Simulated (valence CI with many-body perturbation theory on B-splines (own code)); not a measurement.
## Rg78+: electric-dipole lines

Level of theory: valence CI with perturbative core correlation (CI+MBPT): five valence electrons over a frozen Dirac-Fock core [Ar] 3d10, radial functions for each j: 11 s, 11 p, 10 d, 8 f, 5 g, 2 h, with the one-electron correlation potential Σ1 (screened to all orders), the two-electron term Σ2, the three-electron term Σ3, Breit, model QED; selected single and double excitations, second order for the rest, scaled by the run's own slope (own B-spline code, finite nucleus).

The last digits are not significant, and no measured levels were compared; by estimate large intervals hold to a few tenths of a per cent, small ones and those within an open d or f shell to about a per cent. Among the levels kept, up to 2300 cm⁻¹ of a level comes from second order outside the variational space, and about a tenth of that is noise between levels of different J, which matters for small intervals. The start configuration was taken from a lighter ion of the sequence.

Lines 101 to 150 of 572 in falling wavelength, among levels below 167.65 Ry, chosen from the strongest by gf and those to the six lowest levels. Wavelengths and rates use the calculated energies. Electric multipoles are in the length gauge, E1 and E2 with the static RPA response of the core. Weak lines are less certain than strong ones. Lines between different terms over intervals too small for the method are left out, as are lines whose strength nearly cancels. The highest levels of a list are the least certain.

Levels are named by their leading jj configuration (3d3/2^4 stands for four electrons in 3d with j = 3/2), which in mixed levels can hold well under half, so a name can repeat and another be missing. Letters in brackets count levels of one name in rising energy.

```csv
λ vac (nm),Upper,Lower,A (s⁻¹),S (a.u.)
5.320,(4s 4p1/2^2 4p3/2 4d5/2) J=7/2 [b],(4s^2 4p1/2 4p3/2 4d5/2) J=9/2,7.74e+10,4.60e-02
5.314,(4s 4p1/2^2 4p3/2 4d3/2) J=5/2 [b],(4s^2 4p1/2 4p3/2 4d3/2) J=7/2,1.18e+11,5.25e-02
5.267,(4s 4p1/2^2 4p3/2 4f7/2) J=9/2 [b],(4s^2 4p1/2 4p3/2 4f7/2) J=9/2 [a],3.88e+10,2.80e-02
5.262,(4s 4p1/2^2 4p3/2 4d3/2) J=3/2 [b],(4s^2 4p1/2 4p3/2 4d3/2) J=5/2 [a],6.56e+10,1.89e-02
5.189,(4s 4p1/2^2 4p3/2^2) J=3/2,(4s^2 4p1/2 4p3/2^2) J=3/2,4.24e+10,1.17e-02
5.099,(4s 4p1/2^2 4p3/2 4d5/2) J=7/2 [b],(4s^2 4p1/2 4p3/2 4d5/2) J=7/2 [a],3.68e+10,1.93e-02
4.789,(4s 4p1/2 4p3/2^2 4d3/2) J=3/2,(4s 4p1/2 4p3/2^3) J=5/2,8.12e+10,1.76e-02
4.705,(4s 4p1/2^2 4d3/2 4f7/2) J=7/2 [a],(4s 4p1/2^2 4p3/2 4f7/2) J=5/2 [b],4.04e+10,1.66e-02
4.692,(4s 4p1/2^2 4d3/2^2) J=3/2,(4s 4p1/2^2 4p3/2 4d3/2) J=5/2 [b],6.99e+10,1.43e-02
4.588,(4s 4p1/2^2 4d3/2 4f7/2) J=9/2 [a],(4s 4p1/2^2 4p3/2 4f7/2) J=7/2 [b],3.95e+10,1.88e-02
4.405,(4s 4p1/2^2 4d3/2^2) J=5/2,(4s 4p1/2^2 4p3/2 4d3/2) J=3/2 [b],5.72e+10,1.45e-02
4.369,(4s 4p1/2^2 4d3/2 4f7/2) J=9/2 [b],(4s 4p1/2^2 4p3/2 4f7/2) J=9/2 [b],5.42e+10,2.23e-02
4.345,(4s^2 4p1/2 4d3/2 4f7/2) J=9/2 [a],(4s^2 4p1/2 4p3/2 4f7/2) J=7/2 [b],3.26e+10,1.32e-02
4.249,(4s^2 4p1/2 4d3/2 4f7/2) J=11/2,(4s^2 4p1/2 4p3/2 4f7/2) J=9/2 [b],2.98e+10,1.35e-02
4.241,(4s 4p1/2^2 4d3/2 4f5/2) J=7/2 [a],(4s 4p1/2^2 4d3/2 4d5/2) J=7/2 [b],5.43e+10,1.63e-02
4.222,(4s^2 4p1/2 4d3/2 4f7/2) J=11/2,(4s^2 4p1/2 4p3/2 4f7/2) J=11/2,6.09e+10,2.71e-02
4.216,(4s^2 4p1/2 4p3/2 4d3/2) J=3/2 [a],(4s^2 4p1/2 4p3/2^2) J=3/2,2.71e+10,4.01e-03
4.214,(4s^2 4p1/2 4p3/2 4d3/2) J=1/2 [a],(4s^2 4p1/2 4p3/2^2) J=3/2,3.20e+10,2.36e-03
4.206,(4s^2 4p1/2^2 4d3/2) J=3/2,(4s^2 4p1/2^2 4p3/2) J=3/2,7.62e+10,1.12e-02
4.170,(4s 4p1/2^2 4d3/2 4d5/2) J=7/2 [b],(4s 4p1/2^2 4p3/2 4d5/2) J=7/2 [a],6.10e+10,1.75e-02
4.161,(4s^2 4p1/2 4d3/2 4d5/2) J=9/2,(4s^2 4p1/2 4p3/2 4d5/2) J=9/2,7.72e+10,2.74e-02
4.149,(4s 4p1/2^2 4d3/2 4f7/2) J=9/2 [a],(4s 4p1/2^2 4p3/2 4f7/2) J=11/2,3.64e+10,1.28e-02
4.118,(4s^2 4p1/2 4d3/2 4f5/2) J=9/2,(4s^2 4p1/2 4d3/2 4d5/2) J=9/2,6.68e+10,2.30e-02
4.073,(4s 4p1/2^2 4d3/2 4f7/2) J=11/2,(4s 4p1/2^2 4p3/2 4f7/2) J=9/2 [a],3.52e+10,1.41e-02
4.001,(4s 4p1/2^2 4d3/2 4f7/2) J=11/2,(4s 4p1/2^2 4p3/2 4f7/2) J=11/2,7.14e+10,2.71e-02
3.966,(4s 4p1/2^2 4d3/2 4f5/2) J=9/2,(4s 4p1/2^2 4d3/2 4d5/2) J=9/2,8.06e+10,2.48e-02
3.965,(4s 4p1/2^2 4d3/2 4d5/2) J=9/2,(4s 4p1/2^2 4p3/2 4d5/2) J=9/2,9.33e+10,2.87e-02
3.952,(4s^2 4p1/2^2 4f5/2) J=5/2,(4s^2 4p1/2^2 4d5/2) J=5/2,2.78e+10,5.07e-03
3.775,(4s^2 4p1/2 4p3/2 4d3/2) J=5/2 [b],(4s^2 4p1/2 4p3/2^2) J=3/2,1.27e+10,2.02e-03
3.768,(4s^2 4p1/2 4d3/2 4f7/2) J=9/2 [b],(4s^2 4p1/2 4p3/2 4f7/2) J=7/2 [a],5.43e+10,1.43e-02
3.724,(4s^2 4p1/2 4p3/2 4d3/2) J=3/2 [b],(4s^2 4p1/2 4p3/2^2) J=3/2,3.88e+09,3.96e-04
3.711,(4s^2 4p1/2 4p3/2 4d3/2) J=1/2 [b],(4s^2 4p1/2 4p3/2^2) J=3/2,6.08e+10,3.07e-03
3.504,(4s^2 4p1/2 4d3/2 4f7/2) J=9/2 [b],(4s^2 4p1/2 4d3/2 4d5/2) J=7/2 [b],1.30e+11,2.76e-02
3.484,(4s^2 4p1/2 4p3/2 4f7/2) J=7/2 [a],(4s^2 4p1/2 4p3/2 4d5/2) J=5/2 [b],1.53e+11,2.55e-02
3.473,(4s^2 4p1/2 4p3/2 4f7/2) J=5/2 [a],(4s^2 4p1/2 4p3/2 4d5/2) J=5/2 [b],1.28e+11,1.58e-02
3.469,(4s^2 4p1/2 4p3/2 4f7/2) J=7/2 [b],(4s^2 4p1/2 4p3/2 4d5/2) J=7/2 [b],1.30e+11,2.14e-02
3.469,(4s^2 4p1/2 4d5/2 4f7/2) J=7/2 [a],(4s^2 4p1/2 4d5/2^2) J=7/2,2.36e+11,3.89e-02
3.468,(4s^2 4p1/2 4d5/2 4f7/2) J=9/2 [a],(4s^2 4p1/2 4d5/2^2) J=9/2,2.30e+11,4.74e-02
3.460,(4s 4p1/2^2 4p3/2 4f7/2) J=7/2 [b],(4s 4p1/2^2 4p3/2 4d5/2) J=5/2 [b],3.56e+11,5.83e-02
3.455,(4s^2 4p1/2 4p3/2 4f7/2) J=9/2 [b],(4s^2 4p1/2 4p3/2 4d5/2) J=7/2 [b],3.47e+11,7.06e-02
3.449,(4s 4p1/2^2 4p3/2 4f7/2) J=3/2,(4s 4p1/2^2 4p3/2 4d5/2) J=1/2,4.00e+11,3.24e-02
3.437,(4s 4p1/2^2 4d3/2 4f7/2) J=5/2 [b],(4s 4p1/2^2 4p3/2 4f5/2) J=3/2 [a],1.27e+11,1.53e-02
3.434,(4s^2 4p1/2 4d3/2 4f7/2) J=7/2 [b],(4s^2 4p1/2 4d3/2 4d5/2) J=5/2 [b],2.06e+11,3.30e-02
3.434,(4s^2 4p1/2 4p3/2 4f7/2) J=7/2 [b],(4s^2 4p1/2 4p3/2 4d5/2) J=5/2 [b],2.24e+11,3.58e-02
3.410,(4s^2 4p1/2 4p3/2 4f7/2) J=5/2 [b],(4s^2 4p1/2 4p3/2 4d5/2) J=3/2 [b],4.42e+11,5.19e-02
3.407,(4s^2 4p1/2 4p3/2 4f7/2) J=3/2,(4s^2 4p1/2 4p3/2 4d5/2) J=1/2,4.40e+11,3.44e-02
3.406,(4s 4p1/2^2 4p3/2 4f7/2) J=7/2 [a],(4s 4p1/2^2 4p3/2 4d5/2) J=7/2 [a],1.55e+11,2.42e-02
3.403,(4s 4p1/2^2 4p3/2 4f7/2) J=9/2 [a],(4s 4p1/2^2 4p3/2 4d5/2) J=7/2 [a],3.45e+11,6.72e-02
3.398,(4s^2 4p1/2 4d5/2 4f7/2) J=5/2 [a],(4s^2 4p1/2 4d5/2^2) J=5/2,4.18e+11,4.86e-02
3.391,(4s^2 4p1/2 4p3/2 4f7/2) J=3/2,(4s^2 4p1/2 4p3/2 4d5/2) J=3/2 [b],1.40e+11,1.08e-02
```

A run of the calculation behind this took 4.9 min of wall time on one thread of Arm Neoverse V2. The host was shared with other jobs.
